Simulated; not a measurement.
Reaction (substitution at a C–C bond): `C#CC(C)C` + `[OH][GaH][Cl]` → `CC(C)[O][GaH][Cl]` + acetylene

Computed with an electronic-structure code on PBE0-D4/def2-TZVP structures; ΔE is electronic, products minus reactants. CCSD(T)/CBS is the MP2 limit (def2-TZVPP, def2-QZVPP) plus CCSD(T) − MP2 in def2-TZVPP, frozen cores. This one scheme is used for every species. For Ga outer-core shells are correlated without core-valence functions, which leaves a few kJ/mol of doubt a bond. Scalar relativity is left out up to krypton. One conformer a species, not always the lowest.

```
             level  ΔE (kJ/mol)
SCS-MP2/def2-TZVPP         60.8
SCS-MP2/def2-QZVPP         62.1
```

Task: What does CCSD(T)/CBS give? (An estimate is asked.)

Result: the program gave: +56.3 kJ/mol. The listed levels differ from it by 4.5, 5.8 kJ/mol.

Largest T1 diagnostic among the species: 0.013.

The D4 term adds −9.4 kJ/mol with B3LYP and −5.4 kJ/mol with PBE0; it sums over pairs of atoms, weighted by their polarisabilities, and B3LYP, whose exchange is more repulsive, gets the larger term.

B3LYP here is the variant with VWN-RPA as its local correlation; programs differ in this.

CCSD(T)/CBS has its own doubt, a few kJ/mol and more with outer-core shells, so smaller differences from it don't rank the levels.

Wall-clock times of runs on species here (4 to 14 atoms): PBE0-D4/def2-TZVPP single point (4 runs), 0.4 to 8.5 s each on 2 to 4 threads, plus one NVIDIA H100 GPU for one of the runs; PBE0-D4/def2-TZVP vibrational analysis (3 runs), 6 s to 2.7 min each on 2 to 4 threads. They ran on AMD EPYC 7R13 or Arm Neoverse V1 (where recorded). Some hosts and some GPUs were shared, and the program was a development build.
